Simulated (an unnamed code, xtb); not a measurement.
# Two structures of C2H10InN

Structure I: `C[NH2+][InH2-][CH3]`, a singlet. Structure II: a singlet given by its coordinates. Both are isolated molecules in the gas phase, relaxed with PBE0-D4/def2-SVP; the shapes shown needn't be the lowest conformers.

I (Å):

```csv
atom,x (Å),y (Å),z (Å)
C,-0.4305,0.3867,-0.6096
C,0.9418,-0.9712,2.5840
In,-0.7408,0.4170,2.6497
N,-0.4172,1.3666,0.4725
H,0.3659,-0.3517,-0.4409
H,-1.3880,-0.1532,-0.5974
H,-0.2901,0.8346,-1.6078
H,-1.1482,2.0656,0.3421
H,0.4646,1.8785,0.4927
H,-0.5647,1.9142,3.5377
H,-2.3512,-0.1911,2.3355
H,0.7721,-1.7840,1.8611
H,1.0925,-1.4322,3.5728
H,1.8764,-0.4519,2.3184
```

II (Å):

```yaml
atoms:
  - { symbol: C, position_ang: [0.5170, 1.3912, 1.0171] }
  - { symbol: C, position_ang: [-0.9797, -1.2995, -1.1325] }
  - { symbol: In, position_ang: [0.7123, -0.0046, -0.6515] }
  - { symbol: N, position_ang: [0.3149, 1.6159, -2.4031] }
  - { symbol: H, position_ang: [0.7138, 0.8757, 1.9704] }
  - { symbol: H, position_ang: [-0.5001, 1.8104, 1.0726] }
  - { symbol: H, position_ang: [1.2351, 2.2226, 0.9394] }
  - { symbol: H, position_ang: [2.3146, -0.4588, -1.1989] }
  - { symbol: H, position_ang: [-1.9388, -0.7792, -0.9818] }
  - { symbol: H, position_ang: [-0.9352, -1.6586, -2.1727] }
  - { symbol: H, position_ang: [-0.9790, -2.1863, -0.4791] }
  - { symbol: H, position_ang: [0.3859, 1.1899, -3.3264] }
  - { symbol: H, position_ang: [0.9914, 2.3774, -2.3655] }
  - { symbol: H, position_ang: [-0.6144, 2.0279, -2.3268] }
```

Close contacts (Å): C1–In3 2.18, C2–In3 2.18, In3–N4 2.42, C1–H5 1.10, C1–H6 1.10, C1–H7 1.10, C2–H9 1.10, C2–H10 1.10, C2–H11 1.10, In3–H8 1.75, N4–H12 1.02, N4–H13 1.02, N4–H14 1.02.

Runs give these differences E(II) − E(I): GFN2-xTB +8.7 kcal/mol; HF/STO-3G −7.1 kcal/mol (at GFN2-xTB geometries); r2SCAN-D4/def2-SVP −9.1 kcal/mol (at GFN2-xTB geometries).

Question: Estimate E(II) − E(I) at the level CCSD(T)/def2-SVP + ΔMP2/def2-TZVPP.

Answer: Calculated at CCSD(T)/def2-SVP + ΔMP2/def2-TZVPP: E(II) − E(I) = −12.7 kcal/mol, so structure II lies lower.

The same difference at several levels:

```tsv
level	geometry	E(II) − E(I) (kcal/mol)	departure from the last row (kcal/mol)	job, with rough time for the two
GFN2-xTB	GFN2-xTB	+8.7	+21.4	optimisation
HF/STO-3G	GFN2-xTB	−7.1	+5.5	single point, 1.8 s
r2SCAN-D4/def2-SVP	GFN2-xTB	−9.1	+3.5	single point, 7.5 s
PBE0-D4/def2-SVP	PBE0-D4/def2-SVP	−8.1	+4.5	optimisation, 1.7 min
HF/def2-SVP	PBE0-D4/def2-SVP	−7.0	+5.6	part of the CCSD(T) run
MP2/def2-SVP	PBE0-D4/def2-SVP	−10.1	+2.5	part of the CCSD(T) run
CCSD(T)/def2-SVP	PBE0-D4/def2-SVP	−8.6	+4.1	single point
CCSD(T)/def2-SVP + ΔMP2/def2-TZVPP	PBE0-D4/def2-SVP	−12.7		single point, 84 s
```

GFN2-xTB puts the two in the other order. The largest departure from CCSD(T)/def2-SVP + ΔMP2/def2-TZVPP is that of GFN2-xTB, 21.4 kcal/mol. The last row adds to CCSD(T) the change of the MP2 difference between the two basis sets, here −4.1 kcal/mol, a large step that makes the value less sure.

With thermal terms from frequencies at re-optimised GFN2-xTB minima (ideal gas, soft modes damped towards free rotors, one conformer each, 298.15 K, 1 atm): the zero-point term adds −0.4 kcal/mol; ΔH is −12.1 and ΔG −14.3 kcal/mol.

The correlated steps freeze 7 core orbitals; the filled d shell of In is correlated, in a basis made for valence electrons. Atoms past krypton carry core potentials in the def2 sets, other sets are all-electron and non-relativistic, and no spin–orbit term is included. Programs: unnamed code, xtb 6.7.1; the last row on 2 threads of AMD EPYC 7R43 64-Core Processor (Zen 3) on a shared host.
